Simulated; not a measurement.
Cost and result up the ladder for Ti(C5H4Me)2(NCO)2 (C₁₄H₁₄N₂O₂Ti) (33 atoms). Charge 0, multiplicity 1. Geometry: PBE-D4/def2-SVP.

```xyz
33

Ti   -0.134    0.192   -0.189
C     2.282    0.241   -0.503
C     2.926   -0.417   -1.682
C     1.812    1.593   -0.419
C     1.261    1.806    0.869
C     1.374    0.580    1.601
C     2.018   -0.366    0.760
H     2.546   -1.449   -1.816
H     4.027   -0.479   -1.545
H     2.737    0.143   -2.617
H     1.844    2.326   -1.234
H     0.830    2.744    1.239
H     1.055    0.405    2.635
H     2.231   -1.409    1.017
C    -2.012   -0.296    1.268
C    -2.014   -1.431    2.246
C    -1.579    1.037    1.517
C    -1.779    1.814    0.333
C    -2.380    0.967   -0.640
C    -2.499   -0.329   -0.082
H    -1.945   -2.411    1.736
H    -2.955   -1.428    2.836
H    -1.174   -1.356    2.964
H    -1.174    1.405    2.467
H    -1.543    2.877    0.203
H    -2.637    1.249   -1.666
H    -2.864   -1.221   -0.604
N    -0.135    0.508   -2.123
C     0.079    0.709   -3.298
O     0.278    0.900   -4.459
N    -0.064   -1.767   -0.298
C    -0.161   -2.975   -0.270
O    -0.248   -4.165   -0.246
```

The program on 2 threads of AMD EPYC 7R13 on a shared host and a share (18 GiB) of an NVIDIA H100 80GB HBM3. Times are rough, and most runs start from the orbitals of an earlier one. No level here is sound enough to serve as a yardstick. Binding counts from free atoms at the same level (Ti triplet, C triplet, H doublet, N quartet, O triplet; other spins of the atoms weren't run), without zero-point energy or a counterpoise term.

The 6-31G sets use Cartesian d functions. B3LYP takes the VWN-RPA correlation. Correlated methods freeze 23 core orbitals; core or outer-core shells of Ti are correlated, in sets that lack core-valence functions. The rows differ in basis, and correlated rows in double-zeta sets carry the largest basis error. Single mean-field runs in def2-TZVP are fitted with def2-universal-jkfit.

Correlated methods converge slowly with the basis, most of all in double-zeta sets.

| level | functions | wall time | binding energy per atom (eV) | remarks |
| --- | --- | --- | --- | --- |
| HF/STO-3G | 122 | 2.7 s | 4.14 | – |
| HF/6-31G | 219 | 2.7 s | 3.20 | – |
| MP2/def2-SVP | 353 | 4 s | 4.97 | test for broken spin undecided |
| B3LYP-D4/6-31G | 219 | 4.5 s | 4.84 | – |
| PBE0-D4/def2-SVP | 353 | 4.9 s | 5.14 | – |
| PBE0-D4/def2-TZVP | 687 | 5.5 s | 5.06 | – |
| PBE-D4/def2-SVP | 353 | 5.5 s | 5.30 | – |
| r2SCAN0-D4/def2-TZVP | 687 | 9 s | 4.92 | – |
